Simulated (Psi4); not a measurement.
lead atom (Pb), triplet (core potentials on Pb).

The Psi4 input:
```
memory 2 GB

molecule mol {
0 3
Pb    0.000000    0.000000    0.000000
}

set {
  basis def2-tzvpd
  reference uks
}

energy('b3lyp')
print_variables()
```

Problem. Estimate the total energy that B3LYP/def2-TZVPD in Psi4 1.11 returns for this input.

Solution. -192.9060 Eh

Problem. Predict the number of basis functions from B3LYP/def2-TZVPD.

Solution. 56

Problem. What is the computed <S^2> (B3LYP/def2-TZVPD)?

Solution. 2.002

These values belong to the state on which the SCF converged, which isn't shown to be the lowest.
